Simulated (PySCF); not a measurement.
These 7 structures share the formula C5H8BFO2. Theory: PBE0-D3(BJ)/def2-SVP geometry optimisation, gas phase in PySCF. One conformer each; no zero-point energy, no entropy. No frequencies were run at this level. Point groups hold within 0.08 Å.

Question: Order them by energy at this level, lowest first, and give relative energies in kJ/mol.
A. `[OH:1][B:2]([OH:3])[C@:4]12[CH2:5][C@:6]([F:7])([CH2:8]1)[CH2:9]2` with H–O1–B2–O3 0°, O1–B2–O3–H 0°, O1–B2–C4–C5 -65°
B. `[OH:1][B:2]([OH:3])[C:4]1=[CH:5][C@@H:6]([F:7])[CH2:8][CH2:9]1` with H–O1–B2–O3 0°, O1–B2–O3–H 177°, C4–C5–C6–F7 -136°, C5–C6–C8–C9 23°, C6–C8–C9–C4 -23°, B2–C4–C9–C8 -168°
C. `[CH2:1]=[CH:2][C@@H:3]1[CH2:4][O:5][BH:6][O:7][C@@H:8]1[F:9]` with C1–C2–C3–C4 -112°, C2–C3–C4–O5 -174°, C3–C4–O5–B6 24°, C4–O5–B6–O7 0°, O5–B6–O7–C8 5°
D. `[CH2:1]=[C:2](/[CH:3]=[CH:4]\[F:5])[CH2:6][B:7]([OH:8])[OH:9]` with C1–C2–C3–C4 178°, C1–C2–C6–B7 100°, C2–C6–B7–O8 83°, C6–B7–O8–H 2°, C6–B7–O9–H 178°
E. `[F:1][C@@H:2]1[CH2:3][C@@H:4]1[B:5]1[O:6][CH2:7][CH2:8][O:9]1` with C3–C4–B5–O6 -16°
F. `[F:1][C@@H:2]1[CH2:3][O:4][B:5]([CH:6]2[CH2:7][CH2:8]2)[O:9]1` with O4–B5–C6–C7 -143°, F1–C2–C3–O4 -102°, C2–C3–O4–B5 -10°, C3–O4–B5–C6 -178°, B5–C6–C7–C8 -108°
G. `[CH3:1][CH2:2][B@@H-:3]1[O:4][C:5]([F:6])=[CH:7][CH:8]=[O+:9]1` with C1–C2–B3–O4 59°

Answer: B (0.0), F (65.1), D (78.0), C (95.6), E (109.0), G (143.7), A (149.7).

As drawn, the lowest has a C=C bond outside aromatic rings, which the highest lacks; the highest has a four-membered ring, which the lowest lacks. Neighbours about 10 kJ/mol apart or less (CC[B@@H-]1OC(F)=CC=[O+]1 and OB(O)[C@]12C[C@](F)(C1)C2) can change places with a better method, another conformer or zero-point energy.

```csv
SMILES,E (Eh),E rel (kJ/mol),dipole (D),point group,"A, B, C (MHz)"
OB(O)C1=C[C@@H](F)CC1,-469.73784,0.0,1.33,C1,"3454, 919.7, 749.7"
F[C@@H]1COB(C2CC2)O1,-469.71303,65.1,1.52,C1,"3499, 1066, 926.4"
C=C(/C=C\F)CB(O)O,-469.70813,78.0,1.80,C1,"1940, 1424, 915.5"
C=C[C@@H]1COBO[C@@H]1F,-469.70142,95.6,2.83,C1,"2790, 1324, 1080"
F[C@@H]1C[C@@H]1B1OCCO1,-469.69632,109.0,1.59,C1,"3497, 1063, 983.0"
CC[B@@H-]1OC(F)=CC=[O+]1,-469.68312,143.7,3.46,C1,"2429, 1367, 1104"
OB(O)[C@]12C[C@](F)(C1)C2,-469.68081,149.7,4.62,near Cs,"3876, 995.2, 906.8"
```

Question: How do the relative energies change in single points at PBE0/pcSseg-1 (no added dispersion term) on the same geometries?

Answer: 
```json
{"SMILES": "OB(O)C1=C[C@@H](F)CC1", "PBE0-D3(BJ)/def2-SVP (kJ/mol)": "0.0", "PBE0/pcSseg-1 (kJ/mol)": "0.0", "shift": "0.0"}
{"SMILES": "F[C@@H]1COB(C2CC2)O1", "PBE0-D3(BJ)/def2-SVP (kJ/mol)": "65.1", "PBE0/pcSseg-1 (kJ/mol)": "67.2", "shift": "+2.1"}
{"SMILES": "C=C(/C=C\\F)CB(O)O", "PBE0-D3(BJ)/def2-SVP (kJ/mol)": "78.0", "PBE0/pcSseg-1 (kJ/mol)": "77.7", "shift": "-0.3"}
{"SMILES": "C=C[C@@H]1COBO[C@@H]1F", "PBE0-D3(BJ)/def2-SVP (kJ/mol)": "95.6", "PBE0/pcSseg-1 (kJ/mol)": "98.2", "shift": "+2.6"}
{"SMILES": "F[C@@H]1C[C@@H]1B1OCCO1", "PBE0-D3(BJ)/def2-SVP (kJ/mol)": "109.0", "PBE0/pcSseg-1 (kJ/mol)": "112.7", "shift": "+3.7"}
{"SMILES": "CC[B@@H-]1OC(F)=CC=[O+]1", "PBE0-D3(BJ)/def2-SVP (kJ/mol)": "143.7", "PBE0/pcSseg-1 (kJ/mol)": "155.6", "shift": "+11.9"}
{"SMILES": "OB(O)[C@]12C[C@](F)(C1)C2", "PBE0-D3(BJ)/def2-SVP (kJ/mol)": "149.7", "PBE0/pcSseg-1 (kJ/mol)": "154.5", "shift": "+4.8"}
```

Each column counts from its own lowest isomer. The lowest isomer stays, but the order above it changes; the largest shift is 11.9 kJ/mol.

Wall-clock times with 17 atoms in the input: PBE0/pcSseg-1 NMR shielding (7 runs), 27 to 37 s each; PBE0-D3(BJ)/def2-SVP geometry optimisation (7 runs), 61 s to 2.9 min each. They ran on one thread of Arm Neoverse V1 or Arm Neoverse V2. This isn't a like-for-like benchmark. The hosts were shared with other jobs.
